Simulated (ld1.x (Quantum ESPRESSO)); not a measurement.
# Th (Z = 90) TM: all-electron and pseudo phase curves

- Element: thorium (Th)
- Generator: ld1.x (Quantum ESPRESSO) 7.5
- Type: norm-conserving Troullier–Martins (Kleinman–Bylander form)
- Functional: PBE
- Relativity: scalar-relativistic
- Frozen core: [Xe] 4f14 5d10
- Valence charge: 12
- Reference configuration: 5f0 6s2 6p6 6d2 7s2 7p0
- Partial waves: 6s (bound): rc 2.00 bohr; 6p (bound): rc 2.20 bohr; 6d (bound): rc 4.20 bohr; 5f (bound, empty): rc 2.10 bohr
- Local potential: all-electron potential smoothed inside 1.70 bohr (lloc = -2)
- Core correction: a·sin(br)/r model core, default radius (core density twice the valence density)

Occupied shells without a wave of their own: 7s. They enter only through the test configuration that unscreens the potential, and ld1.x also counts them in the model core charge.

The phase is arctan(r·u′/u) with u = r·R(r), unwrapped; energies in Ry, scanned from -5 to 5 Ry. A pole is an energy at which the radial function vanishes at the test radius. The pseudo phase is shifted by a multiple of π to meet the all-electron one at the reference energy, and phase errors are pseudo minus all-electron; the curves can meet again beyond the range given. Levels narrower than the energy grid can be missing from the lists of poles.

For each channel, where are the poles, and over which energies does the pseudopotential scatter like the atom?

```tsv
channel	radius (bohr)	reference energy (Ry)	poles, all-electron	poles, pseudo	unbroken range about the reference energy with phases within 0.05 rad	phase error 1 Ry above the reference energy (rad)
s	4.57	-3.37	0.15, 3.09	-0.04, 1.28, 3.65	below -0.7	-0.000
p	4.57	-1.71	-1.70, 0.88, 4.13	-1.70, 0.81, 3.29	below -0.1	-0.001
d	4.57	-0.23	-0.06, 2.15	-0.06, 2.03, 4.53	below 0.8	-0.056
f	4.57	-0.28	-0.26, 1.51, 4.17	-0.26, 1.53, 4.32	below 2.4	+0.018
```

The potential misses its own reference levels by up to 0.6 eV. ld1.x takes every shell without a wave as core, so the model core holds the 7s electrons as well and exchange and correlation see them twice. This cancels in the reference configuration, but the file is broken for other ones, and its errors say nothing about a proper core correction.

Phases in the d channel:

| E (Ry) | all-electron | pseudo |
| --- | --- | --- |
| -5.00 | 1.472 | 1.472 |
| -4.48 | 1.466 | 1.466 |
| -3.96 | 1.459 | 1.459 |
| -3.44 | 1.450 | 1.450 |
| -2.92 | 1.440 | 1.440 |
| -2.40 | 1.425 | 1.425 |
| -1.88 | 1.404 | 1.404 |
| -1.36 | 1.370 | 1.370 |
| -0.84 | 1.294 | 1.294 |
| -0.32 | 0.217 | 0.217 |
| 0.20 | -1.762 | -1.764 |
| 0.72 | -2.352 | -2.387 |
| 1.24 | -4.382 | -4.411 |
| 1.76 | -4.639 | -4.656 |
| 2.28 | -4.733 | -4.757 |
| 2.80 | -4.814 | -4.886 |
| 3.32 | -4.979 | -6.439 |
| 3.84 | -6.763 | -7.720 |
| 4.36 | -7.667 | -7.831 |
| 4.88 | -7.780 | -7.898 |

The calculation behind this needed 2.2 s of wall time on one thread (processor not recorded).
